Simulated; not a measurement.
`[SiH3][O][Zn][Cl]` + H₂ → `[SiH3][O][ZnH]` + HCl  (hydrogenolysis of a Zn–Cl bond)

Computed with an electronic-structure code on PBE0-D4/def2-TZVP structures; ΔE is electronic, products minus reactants. CBS: MP2 limit from def2 TZ/QZ plus the TZ coupled-cluster correction, frozen cores. This one scheme is used for every species. Functionals use def2-TZVPP. Scalar relativity is left out up to krypton. One conformer a species, not always the lowest.

Q: Is it downhill or uphill in electronic energy at CCSD(T)/CBS, and by how much? (Estimate.)

A: The calculation gave: Uphill: ΔE = +103.0 kJ/mol.

Q: What do these levels give: BLYP-D4, r2SCAN0-D4, revPBE, r2SCAN0, MP2/def2-TZVPP, CCSD/def2-TZVPP? (Estimate.)

A: the program gave: BLYP-D4 86.2, r2SCAN0-D4 97.2, revPBE 85.0, r2SCAN0 96.5, MP2/def2-TZVPP 97.4, CCSD/def2-TZVPP 90.7 kJ/mol.

Largest T1 diagnostic among the species: 0.016.

From BLYP to BHLYP (50 % exact exchange), in def2-TZVPP and without D4, ΔE moves by +11.2 kJ/mol. Leaving LDA and LC-ωPBE aside and taking each functional with its dispersion term where it has one, the values, not all of them listed here, spread over 13.3 kJ/mol, from B97M-V to BHLYP-D4. LDA lies −7.1 kJ/mol from PBE without D4.

Wall times of runs on species here (2 to 7 atoms): CCSD(T)/def2-TZVPP single point (2 runs), 0.1 to 0.25 s each on 2 threads; PBE0-D4/def2-TZVP vibrational analysis (4 runs), 0.15 to 87 s each on 2 to 4 threads. The processor was Arm Neoverse V1 (where recorded). Some hosts were shared, so the times are rough. The program was a development build.
